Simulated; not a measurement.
Total energies of Cr(OAc)3 (C₆H₉CrO₆) from the program at PBE-D4/def2-TZVP, gas phase (1 Eh = 27.2114 eV = 2625.5 kJ/mol). The reference geometry is relaxed at PBE-D4/def2-SVP.

```xyz
22

Cr    0.0013   -0.0010    0.0249
O    -0.5550   -1.7073    0.9460
C    -1.4795   -1.8460    0.0657
C    -2.3897   -3.0355    0.0697
O    -1.5701   -0.9334   -0.8330
H    -2.5731   -3.3718    1.1069
H    -1.8931   -3.8655   -0.4745
H    -3.3373   -2.7980   -0.4463
O     1.7928    0.3631    0.8776
C     2.3395   -0.3587   -0.0329
C     3.8240   -0.5488   -0.0921
O     1.5589   -0.8864   -0.9051
H     4.2484   -0.5554    0.9288
H     4.2706    0.3064   -0.6404
H     4.0728   -1.4790   -0.6338
O    -1.1734    1.3609    0.9384
C    -0.8577    2.2037    0.0225
C    -1.4354    3.5855    0.0004
O    -0.0469    1.7993   -0.8871
H    -1.5872    3.9512    1.0328
H    -2.4274    3.5487   -0.4958
H    -0.7825    4.2680   -0.5726
```

| state | geometry | energy (Eh) |
| --- | --- | --- |
| charge 0 quartet | reference | -1729.43884 |
| charge 1 triplet | reference | -1729.12605 |
| free Cr atom (septet) | – | -1044.19823 |
| free O atom (triplet) | – | -75.00967 |
| free C atom (triplet) | – | -37.79597 |
| free H atom (doublet) | – | -0.49962 |

Single mean-field runs in def2-TZVP are fitted with def2-universal-jkfit.

Other spin states of the ions weren't run at this level and may lie lower.

Q: Work out the vertical ionisation energy to the triplet.

A: E(charge 1 triplet) − E(charge 0 quartet) = -1729.12605 − (-1729.43884) = 0.31279 Eh = 8.51 eV. For comparison, −ε of the highest occupied level of the spin that leaves is 5.43 eV at this level, 3.08 eV less.

Q: What is the binding energy per atom against free atoms?

A: Atoms: 1 × (-1044.19823) + 6 × (-75.00967) + 6 × (-37.79597) + 9 × (-0.49962) = -1725.52865 Eh. Binding: -1725.52865 − (-1729.43884) = 3.91019 Eh = 106.40 eV, or 4.84 eV for each of 22 atoms (no zero-point energy, no counterpoise term).

 The doublet lies 0.97 eV above the quartet at this level but is left out (at the level of its geometry, ⟨S²⟩ 1.75, where a pure state has 0.75).

Timing: of two timed runs behind this (PBE-D4/def2-TZVP single point; inputs of 22 atoms), the shorter needed 4.2 s of wall time and the longer 4.5 s, on one NVIDIA H100 GPU, with 2 threads of AMD EPYC 7R13. Launch command: `dft run in.yaml --threads 2 --pin off --events-out ev --progress --plain --max-ram 22528MiB --backend cuda --devices 0, --max-vram 18GiB`. The hosts and some GPUs were shared with other jobs. The program was a development build.
